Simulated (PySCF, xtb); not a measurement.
C₆H₄Cl, SMILES c1cc(c[c]c1)Cl, multiplicity 2.

Harmonic wavenumbers (cm⁻¹) from GFN2-xTB in xtb at its own minimum, in rising order: 165, 276, 368, 380, 444, 571, 604, 664, 753, 840, 869, 898, 922, 1076, 1093, 1108, 1160, 1211, 1269, 1394, 1411, 1510, 1600, 3071, 3091, 3094, 3098.

Question: What does B3LYP-D3(BJ)/def2-SVP in PySCF give at its own minimum? (Estimate from the structure and the level; the computed values follow.)

Answer: 187, 302, 415, 424, 495, 617, 670, 704, 765, 859, 901, 988, 997, 1053, 1076, 1103, 1161, 1260, 1329, 1433, 1461, 1576, 1643, 3176, 3192, 3196, 3214. Paired by order, the mean absolute difference is 50 cm⁻¹ and the zero-point energies are 47.1 and 48.9 kcal/mol.
